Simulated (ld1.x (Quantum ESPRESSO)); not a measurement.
Pseudopotential generation for C (Z = 6): TM, LDA (PZ), scalar-relativistic.

```
Element                 : carbon (C)
Generator               : ld1.x (Quantum ESPRESSO) 7.5
Type                    : norm-conserving Troullier–Martins (Kleinman–Bylander form)
Functional              : LDA (PZ)
Relativity              : scalar-relativistic
Frozen core             : [He]
Valence charge          : 4
Reference configuration : 2s1.75 2p2.25
Partial waves           : 2s (bound): rc 0.90 bohr; 2p (bound): rc 2.85 bohr; 3d channel at 0.05 Ry: rc 3.05 bohr
Local potential         : all-electron potential smoothed inside 1.05 bohr (lloc = -1)
Core correction         : none
```

Results:

- Cutoffs needed: 40 Ry and 110 Ry (the cutoffs (Ry, on a coarse ladder) from which the occupation-weighted sum of valence levels, in a spherical-Bessel basis at the reference potential, stays within 10 and 1 mRy of its value at 400 Ry)
- Ghost test: no extra level below or beside the all-electron valence levels (s, p, d, f tested) (spherical-Bessel basis up to 400 Ry, 20 bohr box)
- Largest excitation error: +1106 meV (all-electron minus pseudo) for 2s2 2p0, out of 7 test configurations

Generation and tests took about 1.3 s on one core of a shared server CPU.
